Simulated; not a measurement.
def2 core potentials replace the inner electrons of Sn.

Species: adamantane-like cage (HSn)3(methylSn)O6 (charge 0, multiplicity 1), formula CH$_{6}$O$_{6}$Sn$_{4}$.

Task: How many basis functions does frozen-core CCSD(T)/def2-SVP // B3LYP-D3(BJ)/def2-SVP run with an electronic-structure code use, how many core orbitals are frozen, and how many electrons are correlated?

Result: 232 basis functions and 23 frozen orbitals, which leaves 102 correlated electrons (filled d shells below the valence shell are correlated). Core time is of the order of hours.
